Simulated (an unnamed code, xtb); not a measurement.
Molecule: sum formula AlH₂F, charge 0, multiplicity 1. SMILES: [F][AlH2]

Atoms: F1, Al2, H3, H4. Bonds: F1-Al2, Al2-H3, Al2-H4.

Optimised bond lengths (Å) and angles (degrees) at several levels: GFN-FF with xtb; GFN1-xTB with xtb; GFN2-xTB with xtb; SVWN5/def2-TZVP with the unnamed code; r2SCAN/def2-TZVP with the unnamed code; B3LYP-D3(BJ)/def2-TZVP with the unnamed code; wB97X-V/def2-TZVP with the unnamed code.

```
coordinate  GFN-FF  GFN1-xTB  GFN2-xTB  SVWN5/def2-TZVP  r2SCAN/def2-TZVP  B3LYP-D3(BJ)/def2-TZVP  wB97X-V/def2-TZVP
----------  ------  --------  --------  ---------------  ----------------  ----------------------  -----------------
F1-Al2       1.707     1.650     1.642            1.647             1.651                   1.655              1.655
Al2-H3       1.603     1.506     1.528            1.585             1.575                   1.570              1.572
F1-Al2-H3    118.6     112.7     119.1            116.4             116.9                   117.0              117.0
H3-Al2-H4    122.9     134.6     121.7            127.1             126.1                   126.1              126.0
```
